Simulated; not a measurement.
A geometry optimisation was started from the structure below. Isotetrasilane (intended: SMILES [SiH3][SiH]([SiH3])[SiH3]), all coordinates scaled by 0.88.

```xyz
14

Si     0.0017     1.8426    -0.6656
Si     0.0452     0.1408     0.4751
Si     1.6920    -1.0123     0.0795
Si    -1.7130    -0.9010     0.3707
H      1.0740     2.5515    -0.5790
H     -0.1346     1.5408    -1.9120
H     -0.9749     2.6330    -0.3756
H      0.1666     0.5353     1.7140
H      2.8065    -0.3780     0.2139
H      1.6607    -1.4347    -1.1385
H      1.7806    -2.0609     0.8241
H     -1.7448    -1.9408     1.1318
H     -2.7429    -0.1940     0.6925
H     -1.9172    -1.3221    -0.8309
```
Charge 0, spin multiplicity 1.

The numbers are results of PBE0/def2-TZVP, restricted, not measurements.

After 9 energy evaluations the energy has fallen by 159.1 kcal/mol and the intended bonds are there. The end point (C3v): minimum.

Final geometry:
Bonds (Å): Si1–Si2 2.341, Si1–H5 1.488, Si1–H6 1.488, Si1–H7 1.488, Si2–Si3 2.341, Si2–Si4 2.341, Si2–H8 1.493, Si3–H9 1.488, Si3–H10 1.488, Si3–H11 1.488, Si4–H12 1.488, Si4–H13 1.488, Si4–H14 1.488; angles (°): Si2–Si1–H5 110.7, Si2–Si1–H6 109.6, Si2–Si1–H7 110.7, H5–Si1–H6 108.6, H5–Si1–H7 108.7, H6–Si1–H7 108.6, Si1–Si2–Si3 110.3, Si1–Si2–Si4 110.3, Si1–Si2–H8 108.7, Si3–Si2–Si4 110.3, Si3–Si2–H8 108.7, Si4–Si2–H8 108.7, Si2–Si3–H9 110.7, Si2–Si3–H10 109.6, Si2–Si3–H11 110.7, H9–Si3–H10 108.6, H9–Si3–H11 108.7, H10–Si3–H11 108.6, Si2–Si4–H12 110.7, Si2–Si4–H13 110.7, Si2–Si4–H14 109.6, H12–Si4–H13 108.7, H12–Si4–H14 108.6, H13–Si4–H14 108.6.

Bonds are judged by distance (1.2 times the sum of covalent radii, 1.32 for bridging hydrogen, 1.5 where pieces are held stiffly; atoms across a flat four-ring of two O, N, S or halogen bridges, and doubly bridged s-block atoms, are not joined).
